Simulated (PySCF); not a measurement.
**Rn⁷¹⁺: ionisation energy**

Rn⁷¹⁺ [Ne] 3s2 3p3 (4S) → Rn⁷²⁺ [Ne] 3s2 3p2 (3P), as a difference of total energies. Calculation: PySCF 2.14, in an even-tempered Gaussian basis (17 s from 23 bohr⁻², ratio 2.5; 12 p from 30 bohr⁻², ratio 2.5; 4 d from 110 bohr⁻², ratio 2.7; 4 f from 170 bohr⁻², ratio 2.7); the spin-free X2C one-electron Hamiltonian (Gaussian nucleus). Correlated levels: outer shells: 1s2 frozen; virtual orbitals above 40 to 60 times the deepest correlated orbital energy dropped. The calculations carry no spin-orbit coupling.

```tsv
method	ionisation energy (eV)
UHF	8963.8
MP2 (outer shells)	8964.6
SCS-MP2 (outer shells)	8964.3
CCSD (outer shells)	8964.6
CCSD(T) (outer shells)	8964.6
```

Spin-orbit coupling is strong in these open shells (close to jj coupling). The scalar numbers leave it out and a first-order estimate fails, so it can dominate the gap to the real levels.

The ground level that NIST lists for one species does not belong to the high-spin term computed here, so part of any gap is the choice of state.

Breit and QED terms and the two-electron picture change are absent.

For comparison: 8710 ± 60 eV (theoretical estimate listed by NIST; NIST Atomic Spectra Database, ionization energies).
